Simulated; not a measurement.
Values are calculated unless marked as measured or tabulated.
All-electron atom: Sg IV in [Rn] 5f14 6d3.

Code: a radial shooting solver on a logarithmic mesh with Libxc functionals. Model: non-relativistic Kohn-Sham, LDA (Slater exchange, Perdew-Wang correlation), spin-unpolarised, spherical densities, point nucleus; relativity is left out, which matters for an element this heavy.

Energy parts (eV):
| part | energy |
|---|---|
| total | -977330.06 |
| kinetic | 977099.76 |
| electron-nucleus | -2316191.20 |
| Hartree | 376374.07 |
| exchange-correlation | -14612.69 |

Orbitals (lengths in bohr, moments of r in powers of bohr; r(max) is where P^2 peaks):
orbital,occ.,eigenvalue (eV),<r^4>,r(max),<1/r>
1s,2,-134772.5,1.853e-07,0.009472,105.4
2s,2,-24080.67,0.00002832,0.05105,25.15
2p,6,-23414.76,0.00001740,0.03942,25.21
3s,2,-6377.128,0.0008716,0.1368,10.03
3p,6,-6039.713,0.0007447,0.1277,10.00
3d,10,-5406.981,0.0004610,0.09891,9.974
4s,2,-1751.529,0.01522,0.2930,4.669
4p,6,-1587.770,0.01518,0.2885,4.604
4d,10,-1279.717,0.01464,0.2744,4.475
4f,14,-846.4638,0.01237,0.2263,4.287
5s,2,-419.5387,0.2311,0.5801,2.268
5p,6,-350.2034,0.2656,0.5911,2.183
5d,10,-225.3116,0.3745,0.6161,1.995
6s,2,-82.6339,5.426,1.213,0.9779
5f,14,-70.9540,1.070,0.6806,1.597
6p,6,-61.8216,8.253,1.307,0.8817
6d,3,-30.8402,27.80,1.628,0.6569

The highest occupied level is 6d at -30.840 eV. The density falls to 0.001 e/bohr^3 at r = 3.59 bohr. The electron density at the nucleus is 8.627e+05 e/bohr^3. For comparison, the ionisation energy in NIST's Atomic Spectra Database is 35.5 eV (semi-empirical). In exact Kohn-Sham theory the highest level is minus the ionisation energy, but local and semilocal functionals leave it too shallow, through self-interaction and a potential that decays too fast; potentials with the right tail come closer. Summed over all electrons, <r^2> = 53.52 bohr^2, which gives a Langevin (diamagnetic) susceptibility term of -42.4 x 10^-6 cm^3/mol. Virial ratio -V/T = 2.00024.

Beside tabulated values, note that spin-unpolarised runs miss the spin-polarisation part of the exchange energy of open shells.

Timing: the calculation behind this took 0.13 s of wall time on one thread (processor not recorded).
